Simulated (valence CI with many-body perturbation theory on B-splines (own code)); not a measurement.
Bk³²⁺: calculated level list

Level of theory: relativistic CI+MBPT: five valence electrons over a frozen Dirac-Fock core [Kr] 4d10 4f14, a basis of 9 s, 9 p, 8 d, 6 f, 3 g, 1 h functions for each j, with the one-electron correlation potential Σ1 (screened to all orders), the two-electron term Σ2, the three-electron term Σ3, Breit, model QED; selected single and double excitations, second order for the rest (own B-spline code, finite nucleus).

The last digits are not significant, and no measured levels were compared; by estimate large intervals hold to a few tenths of a per cent, small ones and those within an open d or f shell to about a per cent. The list stops below the first excitations out of the core.

Levels 1 to 10 of 10, with energies above the lowest level, (5s^2 5p1/2^2 5p3/2) J=3/2. "Leading %" is the weight of the configuration and term that name the level; weights of strongly mixed levels are sums over their largest components and can fall short. In the jj column 3d3/2^4 stands for four electrons in 3d with j = 3/2. Lifetimes count E1, E2, E3, M1 and M2 decay at the calculated energies, and are blank where another channel may lead or the interval is too uncertain; long ones can be off by a factor of two.

```json
{"No.": "1", "Configuration": "5s2 5p3", "Term": "2P°", "J": "3/2", "E (eV)": "0.00", "Leading %": "48", "Lifetime": "", "g": "1.352", "Second component": "27 % 5s2 5p3 2D°", "Leading jj": "5s^2 5p1/2^2 5p3/2 (99 %)"}
{"No.": "2", "Configuration": "5s2 5p3", "Term": "4S°", "J": "3/2", "E (eV)": "94.88", "Leading %": "55", "Lifetime": "121 ns", "g": "1.462", "Second component": "44 % 5s2 5p3 2D°", "Leading jj": "5s^2 5p1/2 5p3/2^2 (99 %)"}
{"No.": "3", "Configuration": "5s2 5p3", "Term": "2D°", "J": "5/2", "E (eV)": "98.49", "Leading %": "99", "Lifetime": "369 ns", "g": "1.197", "Second component": "", "Leading jj": "5s^2 5p1/2 5p3/2^2 (99 %)"}
{"No.": "4", "Configuration": "5s2 5p3", "Term": "2P°", "J": "1/2", "E (eV)": "103.16", "Leading %": "99", "Lifetime": "172 ns", "g": "0.661", "Second component": "", "Leading jj": "5s^2 5p1/2 5p3/2^2 (99 %)"}
{"No.": "5", "Configuration": "5s2 5p2 5d", "Term": "2D", "J": "3/2", "E (eV)": "119.98", "Leading %": "40", "Lifetime": "39.9 ps", "g": "0.788", "Second component": "34 % 5s2 5p2 5d 4F", "Leading jj": "5s^2 5p1/2^2 5d3/2 (99 %)"}
{"No.": "6", "Configuration": "5s2 5p2 5d", "Term": "2D", "J": "5/2", "E (eV)": "141.88", "Leading %": "32", "Lifetime": "3.54 ps", "g": "1.211", "Second component": "20 % 5s2 5p2 5d 4D", "Leading jj": "5s^2 5p1/2^2 5d5/2 (96 %)"}
{"No.": "7", "Configuration": "5s 5p4", "Term": "4P", "J": "5/2", "E (eV)": "172.79", "Leading %": "68", "Lifetime": "4.60 ps", "g": "1.469", "Second component": "27 % 5s 5p4 2D", "Leading jj": "5s 5p1/2^2 5p3/2^2 (95 %)"}
{"No.": "8", "Configuration": "5s 5p4", "Term": "2S", "J": "1/2", "E (eV)": "182.59", "Leading %": "61", "Lifetime": "2.62 ps", "g": "2.070", "Second component": "27 % 5s 5p4 4P", "Leading jj": "5s 5p1/2^2 5p3/2^2 (95 %)"}
{"No.": "9", "Configuration": "5s 5p4", "Term": "2P", "J": "3/2", "E (eV)": "183.55", "Leading %": "45", "Lifetime": "1.29 ps", "g": "1.183", "Second component": "34 % 5s 5p4 2D", "Leading jj": "5s 5p1/2^2 5p3/2^2 (92 %)"}
{"No.": "10", "Configuration": "5s2 5p3", "Term": "2P°", "J": "3/2", "E (eV)": "198.75", "Leading %": "51", "Lifetime": "46.8 ns", "g": "1.314", "Second component": "28 % 5s2 5p3 2D°", "Leading jj": "5s^2 5p3/2^3 (99 %)"}
```

The ionisation energy to 5s2 5p2 3P_0 of the next ion comes out as 1062.8 eV (NIST: 1080 ± 50 eV (theoretical)). All 10 levels together are meant to be complete up to 209.33 eV.

Run time: the calculation behind this took 2.9 min on one thread of Arm Neoverse V1. The host was shared with other jobs.
